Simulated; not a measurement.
Reaction (ligand exchange at the Si–C bond): `Br[SiH2]C1=CN1` + `C=N` → `C=N[SiH2]Br` + `C1=CN1`

Program: an electronic-structure code. Geometries: PBE0-D4/def2-TZVP. ΔE: electronic, gas phase. CBS: MP2 limit from def2 TZ/QZ plus the TZ coupled-cluster correction, frozen cores. This one scheme is used for every species. Functionals use def2-TZVPP. For Br outer-core shells are correlated without core-valence functions, which leaves a few kJ/mol of doubt a bond. Scalar relativity is left out up to krypton. One conformer a species, not always the lowest.

`Br[SiH2]C1=CN1`:

Z-matrix (Å, degrees):
```
Si
C 1 1.816
Br 1 2.223 2 108.4
H 1 1.479 2 109.6 3 118.5
H 1 1.478 2 110.6 3 -117.4
N 2 1.555 1 138.6 3 70.8
C 2 1.281 1 160.5 3 -119.8
H 6 1.024 2 107.6 1 -84.7
H 7 1.077 2 152.8 1 2.2
```

`C=N`:

Cartesian coordinates in Å:
```
C 0.180 -0.235 0.255
N -0.073 0.166 -0.914
H -0.248 0.191 1.170
H 0.875 -1.066 0.387
H -0.734 0.944 -0.898
```

`C=N[SiH2]Br`:

Z-matrix (Å, degrees):
```
Si
N 1 1.735
Br 1 2.213 2 108.0
H 1 1.488 2 112.6 3 118.7
H 1 1.478 2 108.7 3 -117.3
C 2 1.259 1 122.8 3 -115.2
H 6 1.102 2 124.3 1 0.3
H 6 1.096 2 120.1 1 -179.7
```

`C1=CN1`:

```xyz
6

C     0.310    0.536    0.417
C    -0.699   -0.196    0.176
N     0.280   -0.071   -0.957
H     0.901    1.249    0.961
H    -1.671   -0.618    0.347
H     0.879   -0.901   -0.943
```

Is it downhill or uphill in electronic energy at CCSD(T)/CBS, and by how much? (Estimate.)

The program gave: Downhill: ΔE = -5.2 kJ/mol.

What do these levels give: LDA (SPW92), B97M-V, PBE0-D4, CAM-B3LYP-D4, CAM-B3LYP, CCSD(T)/def2-SVP? (Best estimate.)

Computed: LDA (SPW92) -3.9, B97M-V -2.7, PBE0-D4 -2.1, CAM-B3LYP-D4 -8.7, CAM-B3LYP -9.8, CCSD(T)/def2-SVP 1.4 kJ/mol.

Largest T1 diagnostic among the species: 0.012.

In def2-TZVPP, CCSD(T) changes the Hartree–Fock value by +10.6 kJ/mol (the triples alone add +2.1 kJ/mol) and MP2 changes it by +10.2 kJ/mol. From PBE to PBE0 (25 % exact exchange), in def2-TZVPP and without D4, ΔE moves by −3.7 kJ/mol.

Wall-clock times of runs on species here (5 to 9 atoms): PBE0-D4/def2-TZVPP single point (4 runs), 0.8 to 3.8 s each; CCSD(T)/def2-SVP single point (4 runs), 0.5 to 8.5 s each; B3LYP-D4/def2-TZVPP single point (4 runs), 0.95 to 5.5 s each; B97M-V/def2-TZVPP single point (4 runs), 3.1 to 11 s each; CCSD(T)/def2-TZVPP single point (4 runs), 2.5 s to 3.2 min each; PBE0-D4/def2-TZVP vibrational analysis (4 runs), 11 s to 2.6 min each. They ran on 2 to 4 threads of Arm Neoverse V1 or Arm Neoverse V2 (where recorded). Some hosts were shared with other jobs. The program was a development build.
